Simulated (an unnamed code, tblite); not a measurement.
Removing an electron: Ni(methallyl)Me(PH3) (C5H13NiP). Total charge 0; singlet. Geometry: PBE0-D4/def2-SVP. The unnamed code, gas phase; energy differences of separate SCF runs; the oxidised species was run as a doublet alone.

Cartesian coordinates in Å:
```
Ni -0.302 -0.082 -0.456
C 1.601 -0.706 -0.081
C 0.787 -0.744 1.072
C 1.048 0.183 2.226
C -0.437 -1.445 0.975
H 1.665 -1.588 -0.730
H 2.494 -0.073 -0.078
H 1.606 -0.354 3.011
H 1.652 1.051 1.924
H 0.111 0.545 2.673
H -0.497 -2.366 0.382
H -1.163 -1.374 1.789
C -2.207 0.182 -0.633
H -2.548 -0.041 -1.662
H -2.455 1.245 -0.445
H -2.824 -0.421 0.052
P 0.222 1.190 -2.090
H 0.887 0.614 -3.208
H 1.125 2.274 -1.904
H -0.767 1.909 -2.818
```

The xTB rows come from tblite.

```
              level  −HOMO (eV)  vertical IE (eV)  −LUMO (eV)  HOMO–LUMO gap (eV)
           GFN1-xTB       10.00             13.03        7.11                2.88
           GFN2-xTB        9.24             12.00        6.49                2.75
   PBE-D4/def2-TZVP        4.39              7.48        1.39                3.00
r2SCAN-D4/def2-TZVP        4.48              7.26        1.18                3.30
  PBE0-D4/def2-TZVP        6.02              7.08        0.28                5.73
```

 Raw xTB energy differences between charge states are shifted by several eV; the methods need an empirical correction for them.

Run times (inputs of 20 atoms), wall time on Arm Neoverse N1: PBE0-D4/def2-TZVP single point in the unnamed code (2 runs), 18 s to 1.9 min each on 4 threads. The hosts were shared, so the times are rough. The unnamed code was a development build.
